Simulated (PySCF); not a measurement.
## How the method moves the bond dissociation enthalpies of ethyldichloroborane

Structure: `CCB(Cl)Cl` (C2H5BCl2). Coordinates in Å; atoms count from 1 in this order:
```
C    -1.2201    0.3267    0.0130
C     0.0089   -0.5475   -0.1901
B     1.4034    0.0797    0.1270
Cl    1.5824    1.7260    0.7049
Cl    2.8647   -0.8693   -0.0926
H    -1.1700    1.2367   -0.6036
H    -1.3110    0.6537    1.0597
H    -2.1443   -0.2077   -0.2525
H     0.0689   -0.9190   -1.2309
H    -0.0567   -1.4764    0.4082
```

All levels share the PBE0-D3(BJ)/def2-SVP structures and the GFN2-xTB thermal terms; only the single-point energies (PySCF) change. Values are bond dissociation enthalpies (298 K, kJ/mol).

| level | C1–C2 | C2–H | C1–H | C2–B3 | B3–Cl4 |
| --- | --- | --- | --- | --- | --- |
| LC-ωPBE/def2-TZVP (grid 2, guess huckel) | 329 | 358 | 405 | 410 | 496 |
| HSE06/6-31+G* | 331 | 355 | 408 | 410 | 496 |
| B3LYP-D3(BJ)/def2-SVP (grid 2) | 338 | 361 | 415 | 423 | 509 |
| M06-2X/def2-TZVP | 342 | 366 | 418 | 423 | 510 |

The widest spread is that of B3–Cl4: 14 kJ/mol, from 496 to 510.

Note: spin-orbit coupling is left out of the energies, which matters for open shells on the heavier atoms; the order of C1–H and C2–B3 is undecided: the gaps lie inside the method's error (some 10 kJ/mol, one structure a species).

Time and hardware: 4 timed runs behind this (inputs of 10 atoms) took 31 s to 6.4 min of wall time each, on one thread of Arm Neoverse N1. The hosts were shared with other jobs.
